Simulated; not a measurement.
Values are calculated unless marked as measured or tabulated.
Trend from O3+ to Po3+: ionisation energy by Delta-SCF between NIST ground configurations, and size. Level of theory: scalar-relativistic Kohn-Sham, LDA (Slater exchange, Perdew-Wang correlation), spin-polarised, spherical densities, finite nucleus; open shells are filled with parallel spins first (spin-orbit coupling, left out, can overturn this in heavy ions); Fermi nuclear charge, rms radius of each element as measured or else 0.836 A^(1/3) + 0.57 fm (a radial shooting solver on a logarithmic mesh with Libxc functionals).

species      configuration  IE (eV)  NIST (eV)       kind  -e(HOMO) (eV)  outermost  <r> outermost (bohr)
O3+           [He] 2s2 2p1   77.708     77.414       exp.    66.336 (2p)         2s                 0.988
S3+           [Ne] 3s2 3p1   47.323      47.22  semi-emp.    41.024 (3p)         3p                  1.65
Se3+     [Ar] 3d10 4s2 4p1   42.849     42.947       exp.    37.247 (4p)         4p                  1.87
Te3+     [Kr] 4d10 5s2 5p1   37.121     37.416       exp.    32.380 (5p)         5p                  2.22
Po3+              [Hg] 6p1   35.216         36     theory    30.744 (6p)         6p                  2.35

Reference values: NIST Atomic Spectra Database (exp. = measured, semi-emp. = semi-empirical, theory = theoretical value adopted there). Open shells are spherical and high-spin; term and fine-structure splittings are not resolved. Spin-orbit splitting is averaged out at the scalar-relativistic level.

Timing: 10 timed runs behind this needed 0.04 to 0.28 s of wall time each (median 0.14 s), on one thread (processor not recorded).
